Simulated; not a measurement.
Born–Oppenheimer molecular dynamics of ClH3Sn (5 atoms, charge 0, multiplicity 1). It starts from a relaxed structure.

Level of theory: RKS PBE-D4/def2-SVPD.

```
ensemble                      : NVE (velocity Verlet)
time step                     : 0.5 fs
steps asked                   : 150
starting velocities drawn for : 200 K
seed                          : 153790
```

First frame:

```xyz
5
Properties=species:S:1:pos:R:3
Sn -0.066 0.000 0.024
H 0.054 0.000 1.739
Cl 2.193 0.000 -0.774
H -0.774 1.435 -0.605
H -0.774 -1.435 -0.605
```

Task: What does the run give?

Result: All steps were run.

| Quantity | Value |
| --- | --- |
| steps done | 150 |
| time covered | 75 fs |
| mean temperature over the second half | 111 K |
| spread of the potential energy over the second half | 2.6 meV per atom |
| mean potential energy of the second half above the start | 6.9 meV per atom |

The conserved energy stayed within 0.021 meV per atom of its start (net change 0.015 meV per atom), so the integration is sound. Over the second half the temperature averaged 0.55 of the 200 K drawn at the start: a run that starts near a minimum puts about half its kinetic energy into the potential. A run of 0.075 ps of so small a system gives no equilibrium averages.

Task: What happens to the structure?

Result: The same pairs are bonded in the first frame and the last. Pairs count as bonded within 1.25 times the sum of covalent radii (0.12 Å more for H–H). Another seed would give other details.

Task: How do temperature and energy run in time?

Result: 
```json
{"time (fs)": "0", "T (K)": "200", "potential energy less start (eV)": "0.000", "conserved less start (meV/atom)": "0.00"}
{"time (fs)": "6", "T (K)": "138", "potential energy less start (eV)": "0.024", "conserved less start (meV/atom)": "0.01"}
{"time (fs)": "12", "T (K)": "72", "potential energy less start (eV)": "0.050", "conserved less start (meV/atom)": "0.01"}
{"time (fs)": "18", "T (K)": "61", "potential energy less start (eV)": "0.054", "conserved less start (meV/atom)": "0.00"}
{"time (fs)": "24", "T (K)": "54", "potential energy less start (eV)": "0.057", "conserved less start (meV/atom)": "0.01"}
{"time (fs)": "30", "T (K)": "62", "potential energy less start (eV)": "0.054", "conserved less start (meV/atom)": "0.01"}
{"time (fs)": "36", "T (K)": "83", "potential energy less start (eV)": "0.045", "conserved less start (meV/atom)": "0.01"}
{"time (fs)": "42", "T (K)": "108", "potential energy less start (eV)": "0.036", "conserved less start (meV/atom)": "0.01"}
{"time (fs)": "48", "T (K)": "150", "potential energy less start (eV)": "0.019", "conserved less start (meV/atom)": "0.01"}
{"time (fs)": "54", "T (K)": "160", "potential energy less start (eV)": "0.016", "conserved less start (meV/atom)": "0.00"}
{"time (fs)": "60", "T (K)": "99", "potential energy less start (eV)": "0.039", "conserved less start (meV/atom)": "0.01"}
{"time (fs)": "66", "T (K)": "66", "potential energy less start (eV)": "0.052", "conserved less start (meV/atom)": "0.02"}
{"time (fs)": "72", "T (K)": "91", "potential energy less start (eV)": "0.042", "conserved less start (meV/atom)": "0.00"}
```

Run time: 4.8 min on 1 thread of Arm Neoverse V1, with other jobs on the host, peak memory 0.14 GiB.
